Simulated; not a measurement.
Isolated molecules relaxed with PBE0-D4/def2-TZVP; ΔE leaves out vibrations. CCSD(T)/CBS is the MP2 limit (def2-TZVPP, def2-QZVPP) plus CCSD(T) − MP2 in def2-TZVPP, frozen cores. Functionals use def2-TZVPP. B3LYP here is the variant with VWN-RPA as its local correlation; programs differ in this. def2 core potentials past Kr. For Te outer-core shells are correlated without core-valence functions, which leaves a few kJ/mol of doubt a bond. Each species was taken in one conformer, which may not be the lowest.

Reaction (redistribution): `C[Te][Te]C` + `C=C(N)BF` → `C=C(N)[Te]C` + `C[Te]BF`

| level | ΔE (kJ/mol) | difference from CCSD(T)/CBS |
| --- | --- | --- |
| PBE-D4 | 82.1 | -3.1 |
| r2SCAN-D4 | 83.8 | -1.4 |
| PBE0-D4 | 87.1 | 1.9 |
| B3LYP-D4 | 92.0 | 6.8 |
| ωB97X-V | 84.4 | -0.8 |
| ωB97M-V | 85.8 | 0.6 |
| B2PLYP | 86.4 | 1.2 |
| PBE | 83.5 | -1.7 |
| r2SCAN | 84.1 | -1.1 |
| PBE0 | 88.2 | 3.0 |
| B3LYP | 94.4 | 9.2 |
| HF/def2-TZVPP | 107.2 | 22.0 |
| MP2/def2-TZVPP | 70.6 | -14.6 |
| SCS-MP2/def2-TZVPP | 74.9 | -10.3 |
| CCSD/def2-TZVPP | 76.6 | -8.6 |
| CCSD(T)/def2-TZVPP | 72.1 | -13.1 |
| HF/def2-QZVPP | 108.8 | 23.6 |
| MP2/def2-QZVPP | 78.7 | -6.5 |
| SCS-MP2/def2-QZVPP | 82.5 | -2.7 |
| HF/CBS(def2) | 109.0 | 23.8 |
| MP2/CBS(def2) | 83.7 | -1.5 |
| CCSD/CBS(def2) | 89.7 | 4.5 |
| CCSD(T)/CBS | 85.2 | 0 |

Largest T1 diagnostic among the species: 0.013.

In def2-TZVPP, CCSD(T) changes the Hartree–Fock value by −35.1 kJ/mol (the triples alone add −4.5 kJ/mol) and MP2 changes it by −36.6 kJ/mol. From PBE to PBE0 (25 % exact exchange), in def2-TZVPP and without D4, ΔE moves by +4.7 kJ/mol.

CCSD(T)/CBS has its own doubt, a few kJ/mol and more with outer-core shells, so smaller differences from it don't rank the levels.

Wall-clock times of runs on species here (8 to 12 atoms): PBE-D4/def2-TZVPP single point (4 runs), 2.2 to 13 s each; B3LYP-D4/def2-TZVPP single point (4 runs), 3.9 to 23 s each; wB97X-V/def2-TZVPP single point (4 runs), 6.5 to 30 s each; wB97M-V/def2-TZVPP single point (4 runs), 9.5 to 36 s each; PBE0-D4/def2-TZVP relaxation (4 runs), 22 s to 3 min each; CCSD(T)/def2-TZVPP single point (4 runs), 2.1 to 14 min each. They ran on 2 to 4 threads of various AMD EPYC and Arm Neoverse processors. The hosts were shared, so the times are rough. The program was a development build.
